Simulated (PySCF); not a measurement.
Intended: H$_{4}$Al$_{2}$F$_{2}$, singlet, at a GFN2-xTB geometry (such geometries of metal compounds can be far from the true shape), DF-MP2/def2-SVP in PySCF.

Input for PySCF:
```python
from pyscf import gto, scf, mp

mol = gto.Mole()
mol.atom = '''
    Al    1.40173971   -0.00501532   -0.01256999
    Al   -1.40173971    0.00501532    0.01256999
    F     0.00404000    1.17153603   -0.01691395
    H     2.06559006    0.01256621    1.36377058
    H     2.04065836   -0.02725807   -1.40059303
    F    -0.00404000   -1.17153603    0.01691395
    H    -2.04065836    0.02725807    1.40059303
    H    -2.06559006   -0.01256621   -1.36377058
'''
mol.basis = 'def2-svp'
mol.verbose = 4
mol.build()

mf = scf.RHF(mol)
mf = mf.density_fit(auxbasis='def2-universal-jkfit')
mf.kernel()

pt = mf.MP2(frozen=12)
pt.kernel()
print('E(MP2) = %.10f' % pt.e_tot)
```

Output, abridged:

```
PySCF version 2.14.0

[INPUT] verbose = 4
[INPUT] num. atoms = 8
[INPUT] num. electrons = 48
[INPUT] charge = 0
[INPUT] spin (= nelec alpha-beta = 2S) = 0
[INPUT] symmetry False subgroup None
[INPUT] Mole.unit = angstrom
[INPUT] Symbol           X                Y                Z      unit          X                Y                Z       unit  Magmom
[INPUT]  1 Al     1.401739710000  -0.005015320000  -0.012569990000 AA    2.648904149827  -0.009477581227  -0.023753838489 Bohr   0.0
[INPUT]  2 Al    -1.401739710000   0.005015320000   0.012569990000 AA   -2.648904149827   0.009477581227   0.023753838489 Bohr   0.0
[INPUT]  3 F      0.004040000000   1.171536030000  -0.016913950000 AA    0.007634493543   2.213882241760  -0.031962733185 Bohr   0.0
[INPUT]  4 H      2.065590060000   0.012566210000   1.363770580000 AA    3.903399499024   0.023746695324   2.577152892939 Bohr   0.0
[INPUT]  5 H      2.040658360000  -0.027258070000  -1.400593030000 AA    3.856285414204  -0.051510286984  -2.646737238675 Bohr   0.0
[INPUT]  6 F     -0.004040000000  -1.171536030000   0.016913950000 AA   -0.007634493543  -2.213882241760   0.031962733185 Bohr   0.0
[INPUT]  7 H     -2.040658360000   0.027258070000   1.400593030000 AA   -3.856285414204   0.051510286984   2.646737238675 Bohr   0.0
[INPUT]  8 H     -2.065590060000  -0.012566210000  -1.363770580000 AA   -3.903399499024  -0.023746695324  -2.577152892939 Bohr   0.0

nuclear repulsion = 225.912692397251
number of shells = 40
number of NR pGTOs = 148
number of NR cGTOs = 84
basis = def2-svp
ecp = {}

******** <class 'pyscf.df.df_jk.DFRHF'> ********
method = DFRHF
initial guess = minao
damping factor = 0
level_shift factor = 0
DIIS = <class 'pyscf.scf.diis.CDIIS'>
diis_start_cycle = 1
diis_space = 8
diis_damp = 0
SCF conv_tol = 1e-09
SCF conv_tol_grad = None
SCF max_cycles = 50
direct_scf = False
Set gradient conv threshold to 3.16228e-05
Initial guess from minao.
******** <class 'pyscf.df.df.DF'> ********
auxbasis = def2-universal-jkfit
init E= -684.67553685628
  HOMO = -0.346854789133328  LUMO = 0.0369838286621071  gap/eV = 10.44478
cycle= 1 E= -684.843334822475  delta_E= -0.168  |g|= 0.558  |ddm|= 2.39
  HOMO = -0.44821202319488  LUMO = 0.0907638277360903  gap/eV = 14.66628
cycle= 2 E= -684.90301669308  delta_E= -0.0597  |g|= 0.301  |ddm|= 0.577
  HOMO = -0.445724631786625  LUMO = 0.0911165763102995  gap/eV = 14.60819
cycle= 3 E= -684.917999184623  delta_E= -0.015  |g|= 0.0432  |ddm|=  0.2
  HOMO = -0.44277799449692  LUMO = 0.094853239663816  gap/eV = 14.62969
cycle= 4 E= -684.918759434139  delta_E= -0.00076  |g|= 0.00446  |ddm|= 0.0784
  HOMO = -0.443395818964119  LUMO = 0.0945260478762542  gap/eV = 14.63760
cycle= 5 E= -684.918769135099  delta_E= -9.7e-06  |g|= 0.000673  |ddm|= 0.0102
  HOMO = -0.44348457130455  LUMO = 0.0944579125606242  gap/eV = 14.63816
cycle= 6 E= -684.918769388614  delta_E= -2.54e-07  |g|= 0.000139  |ddm|= 0.00161
  HOMO = -0.443489935209414  LUMO = 0.094452708582998  gap/eV = 14.63816
cycle= 7 E= -684.918769398924  delta_E= -1.03e-08  |g|= 2.73e-05  |ddm|= 0.000251
  HOMO = -0.443489194781094  LUMO = 0.0944527694039827  gap/eV = 14.63815
cycle= 8 E= -684.918769399338  delta_E= -4.15e-10  |g|= 4.14e-06  |ddm|= 4.97e-05
  HOMO = -0.443489305781348  LUMO = 0.0944525885452516  gap/eV = 14.63814
Extra cycle  E= -684.91876939934  delta_E= -1.59e-12  |g|= 1.48e-06  |ddm|= 5.35e-06
converged SCF energy = -684.91876939934

******** <class 'pyscf.mp.dfmp2.DFRMP2'> ********
nocc = 24, nmo = 84
E(DFRMP2) = -685.45952668355  E_corr = -0.540757284210192
E(SCS-DFRMP2) = -685.455822958331  E_corr = -0.537053558991361
E_corr(same-spin) = -0.129063671608696
E_corr(oppo-spin) = -0.411693612601496
E(MP2) = -685.4595266836
```

Find the mistake and give the fix.

frozen was passed through mf.MP2(...) on a density-fitted mean field. The run ends without an error, but with the wrong result: -685.45953 Eh against -685.43529 Eh for the correct input (-15.21 kcal/mol). Signs: MP2 correlation energy -0.5408 Eh in place of -0.5165 Eh. Mend: mp.MP2(mf, frozen=12).
```diff
-pt = mf.MP2(frozen=12)
+pt = mp.MP2(mf, frozen=12)
 pt.kernel()
```
